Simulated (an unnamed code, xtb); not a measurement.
One start relaxed at several levels (xtb for GFN2-xTB, else the unnamed code in def2-TZVP; correlated levels with the program's default frozen cores; the unnamed code runs unrestricted): HOSi (intended: SMILES O=[SiH]), bond Si2-H3 stretched by 0.9 A.

```xyz
3

O      0.0400     1.1784    -1.0945
Si    -0.5521     0.2950    -0.0241
H      0.5122    -1.4735     1.1187
```
Charge 0, spin multiplicity 2.

Bonds are judged by distance (1.2 times the sum of covalent radii, 1.32 for bridging hydrogen, 1.5 where pieces are held stiffly; atoms across a flat four-ring of two O, N, S or halogen bridges, and doubly bridged s-block atoms, are not joined).

The multiplicity alone is fixed; the levels may sit in different spatial states.

| level | first stationary point | lowering from it (kcal/mol) | final structure | point group | O–Si bonds (Å) | Si–H bonds (Å) | lowest mode (cm⁻¹) | rough cost (core-s, shared machine) |
|---|---|---|---|---|---|---|---|---|
| GFN2-xTB | minimum | 0.0 | same bonds | Cs | 1.509 | 1.459 | 617 | - |
| HF | minimum | 0.0 | same bonds | Cs | 1.490 | 1.503 | 753 | 20 |
| r2SCAN0 | minimum | 0.0 | same bonds | Cs | 1.514 | 1.519 | 652 | 30 |
| MP2 | minimum | 0.0 | same bonds | Cs | 1.535 | 1.513 | 729 | 40 |
| CCSD(T) | minimum | 0.0 | same bonds | Cs | 1.535 | 1.522 | 652 | 400 |

GFN2-xTB: This xTB method has no spin polarisation; the multiplicity only sets the occupations.
HF: At the end point <S²> = 0.77.
r2SCAN0: Another start of this set ends 9.94 kcal/mol lower at this level (bonds 1 H–O, 1 O–Si; Cs).
r2SCAN0: At the end point <S²> = 0.76.
MP2, CCSD(T): At the end point <S²> of the reference = 0.77.
